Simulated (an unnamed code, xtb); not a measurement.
PBE against PBE0 for SiH2(CH3)2, multiplicity 1. Each level is taken at its own relaxed geometries (xtb for GFN2-xTB; the unnamed code for the rest; where no basis is named, def2-TZVP; correlated levels with the program's default frozen cores; DFT functionals carry a dispersion term only where D3 is named).

The structure compared is the lowest at PBE0 among those that both levels reach and that pass the checks made (modes over 15 cm⁻¹, clear bonding, no singlet with degenerate open orbitals and, where defined, T1 under 0.022 for singlets or 0.03 for open shells and <S²> within 0.1 of the pure value). Its geometry at PBE0:

```xyz
11

Si     0.5108     0.0000     0.5125
H      0.2841     0.0000     1.9866
H      1.9856     0.0000     0.2908
C     -0.2314     1.5497    -0.2322
H     -0.0590     1.5861    -1.3108
H     -1.3102     1.5873    -0.0613
H      0.2105     2.4459     0.2094
C     -0.2314    -1.5497    -0.2322
H     -0.0590    -1.5861    -1.3108
H      0.2105    -2.4459     0.2094
H     -1.3102    -1.5873    -0.0613
```
Charge 0, spin multiplicity 1.

| quantity | GFN2-xTB | PBE | PBE0 | MP2 | PBE − PBE0 |
|---|---|---|---|---|---|
| Cs saddle (mode on H atoms) above the C2v minimum (kcal/mol) | 0.8 | 1.4 | 1.5 | 1.6 | -0.1 |
| mean C–H bond (Å) | 1.086 | 1.100 | 1.093 | 1.092 | +0.007 |
| mean C–Si bond (Å) | 1.899 | 1.884 | 1.873 | 1.875 | +0.011 |
| mean Si–H bond (Å) | 1.470 | 1.500 | 1.491 | 1.483 | +0.009 |
| highest mode (cm⁻¹) | 3045 | 3055 | 3136 | 3165 | -81 |
| harmonic zero-point energy (kcal/mol) | 55.86 | 54.90 | 56.46 | 57.23 | -1.56 |

Energy differences are electronic, without zero-point terms. The ab initio and DFT runs are restricted. MP2 started from a stationary point reached with PBE0/def2-TZVP. Only some starts were tried; other isomers or loose complexes may lie lower. Modes are matched by rank, not by symmetry. 

PBE0 is itself an approximate functional, so these are differences between two approximations. Differences are taken before rounding.
Bonds are judged by distance (1.2 times the sum of covalent radii, 1.32 for bridging hydrogen, 1.5 where pieces are held stiffly; atoms across a flat four-ring of two O, N, S or halogen bridges, and doubly bridged s-block atoms, are not joined).
